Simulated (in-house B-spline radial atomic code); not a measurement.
Orbital energies and mean radii along the 74-electron series, configuration [Xe] 4f14 5d6. The effective charge is n√(-2ε), a non-relativistic measure. Computed with a B-spline radial code for spherical atoms: non-relativistic Hartree-Fock, average of the configuration, point nuclei.

For ions that NIST doesn't list, the configuration is carried over from the isoelectronic series.

This level leaves out relativity, spin-orbit splitting included, which matters for heavy ions.

```json
{"ion": "Mt35+", "Z": "109", "energy of 5s (Eh)": "-53.329", "mean radius of 5s (bohr)": "0.53959", "energy of 4s (Eh)": "-111.96", "mean radius of 4s (bohr)": "0.28992", "effective charge of 5s": "51.638"}
{"ion": "Ds36+", "Z": "110", "energy of 5s (Eh)": "?", "mean radius of 5s (bohr)": "?", "energy of 4s (Eh)": "?", "mean radius of 4s (bohr)": "?", "effective charge of 5s": "?"}
{"ion": "Rg37+", "Z": "111", "energy of 5s (Eh)": "-57.809", "mean radius of 5s (bohr)": "0.52378", "energy of 4s (Eh)": "-119.74", "mean radius of 4s (bohr)": "0.28316", "effective charge of 5s": "53.763"}
{"ion": "Cn38+", "Z": "112", "energy of 5s (Eh)": "-60.11", "mean radius of 5s (bohr)": "0.51623", "energy of 4s (Eh)": "-123.72", "mean radius of 4s (bohr)": "0.27989", "effective charge of 5s": "54.822"}
{"ion": "Fl40+", "Z": "114", "energy of 5s (Eh)": "-64.835", "mean radius of 5s (bohr)": "0.50179", "energy of 4s (Eh)": "-131.88", "mean radius of 4s (bohr)": "0.27358", "effective charge of 5s": "56.936"}
{"ion": "Mc41+", "Z": "115", "energy of 5s (Eh)": "?", "mean radius of 5s (bohr)": "?", "energy of 4s (Eh)": "?", "mean radius of 4s (bohr)": "?", "effective charge of 5s": "?"}
{"ion": "Lv42+", "Z": "116", "energy of 5s (Eh)": "-69.723", "mean radius of 5s (bohr)": "0.48817", "energy of 4s (Eh)": "-140.3", "mean radius of 4s (bohr)": "0.26753", "effective charge of 5s": "59.044"}
{"ion": "Ts43+", "Z": "117", "energy of 5s (Eh)": "-72.228", "mean radius of 5s (bohr)": "0.48164", "energy of 4s (Eh)": "-144.6", "mean radius of 4s (bohr)": "0.26461", "effective charge of 5s": "60.095"}
{"ion": "Og44+", "Z": "118", "energy of 5s (Eh)": "-74.774", "mean radius of 5s (bohr)": "0.4753", "energy of 4s (Eh)": "-148.97", "mean radius of 4s (bohr)": "0.26175", "effective charge of 5s": "61.145"}
```

**Question.** Fill in the row of Ds36+.

**Answer.** energy of 5s (Eh): -55.548; mean radius of 5s (bohr): 0.53156; energy of 4s (Eh): -115.82; mean radius of 4s (bohr): 0.2865; effective charge of 5s: 52.701.

**Question.** Fill in the row of Mc41+.

**Answer.** energy of 5s (Eh): -67.258; mean radius of 5s (bohr): 0.49488; energy of 4s (Eh): -136.06; mean radius of 4s (bohr): 0.27052; effective charge of 5s: 57.991.

**Question.** How does the screening of 5s change?

**Answer.** Z less the effective charge goes from 57.36 at Z = 109 to 56.86 at Z = 118.

Time and hardware: 9 timed runs behind this took 0.07 to 0.15 s of wall time each (median 0.12 s), on one thread (processor not recorded).
